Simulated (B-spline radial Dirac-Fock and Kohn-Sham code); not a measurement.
# The free bohrium atom: differential elastic cross section for positrons at 147 keV

Calculated with a radial finite-basis atomic code, using relativistic (Dirac) partial waves in the static field of the Dirac-Fock atom, without polarisation or absorption potentials.

| θ (°) | dσ/dΩ (a₀²/sr) | Sherman function |
| --- | --- | --- |
| 0 | 1070 | 0.000 |
| 0.5 | 544 | 0.000 |
| 1 | 189 | 0.000 |
| 2 | 37.9 | 0.000 |
| 4 | 4.69 | 0.000 |
| 8 | 0.482 | 0.001 |
| 12 | 0.121 | 0.001 |
| 16 | 0.0443 | 0.002 |
| 24 | 0.0100 | 0.004 |
| 32 | 0.00347 | 0.007 |
| 45 | 0.000971 | 0.012 |
| 60 | 0.000333 | 0.017 |
| 75 | 0.000149 | 0.022 |
| 90 | 8.01e-05 | 0.026 |
| 105 | 4.95e-05 | 0.027 |
| 120 | 3.42e-05 | 0.026 |
| 135 | 2.59e-05 | 0.022 |
| 150 | 2.14e-05 | 0.016 |
| 165 | 1.92e-05 | 0.008 |
| 180 | 1.85e-05 | 0.000 |

The total elastic cross section is 0.894 a₀², the first transport cross section 0.00303 a₀² and the second, weighted with (3/2) sin²θ, 0.00760 a₀². The mean deflection is ⟨1 − cos θ⟩ = 0.00339, and 0.027 % of the collisions scatter beyond 90°.
